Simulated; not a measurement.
All-electron atom: the chromium ion Cr3+ in [Ar] 3d2 4p1 (not the ground configuration).

All-electron calculation, non-relativistic Kohn-Sham, BLYP, spin-polarised, spherical densities, point nucleus; open shells are filled with parallel spins first. Program: a radial shooting solver on a logarithmic mesh with Libxc functionals.

Energy parts (hartree):
part                       energy
total                 -1041.70190
kinetic                1040.94637
electron-nucleus      -2438.15147
Hartree                 402.63598
exchange-correlation    -47.13278

Orbitals (lengths in bohr, moments of r in powers of bohr; <r^-3> diverges for s and p1/2; r(max) is where P^2 peaks):
orbital  occ.  eigenvalue (hartree)   <r^-3>      <r>   r(max)
1s up       1             -216.2897        -  0.06419  0.04224
1s down     1             -216.2875        -  0.06419  0.04224
2s up       1             -26.08568        -   0.2963   0.2463
2s down     1             -26.04592        -   0.2960   0.2461
2p up       3             -22.45019    350.4   0.2612   0.1988
2p down     3             -22.41872    351.1   0.2608   0.1987
3s up       1              -4.44633        -   0.8834   0.7738
3s down     1              -4.34856        -   0.8860   0.7748
3p up       3              -3.41697    45.81   0.9214   0.7845
3p down     3              -3.32149    45.29   0.9255   0.7860
3d up       2              -1.77390    4.455    1.032   0.7617
3d down     0              -1.68276    4.378    1.045   0.7668
4s up       0              -1.20377        -    2.328    2.121
4s down     0              -1.14957        -    2.333    2.119
4p up       1              -0.96026    6.553    2.601    2.361
4d up       0              -0.61227   0.6231    3.325    3.019
4f up       0              -0.38089  0.03221    4.338    3.763

The highest occupied level is 4p up at -26.130 eV. The configuration is held as typed, so some empty levels lie below it. Summed over all electrons, <r^2> = 18.76 bohr^2, which gives a Langevin (diamagnetic) susceptibility term of -14.9 x 10^-6 cm^3/mol. Spin moment in Bohr magnetons: 3. The electron density at the nucleus is 9329 e/bohr^3. The spin density at the nucleus is -0.3661 e/bohr^3 (1s -0.0649, 2s -0.7942, 3s 0.4929), a Fermi contact field of -19.2 T. Virial ratio -V/T = 2.00073.

The run behind this needed 0.19 s on one thread of Arm Neoverse N1. The host was shared with other jobs, which can slow a run.
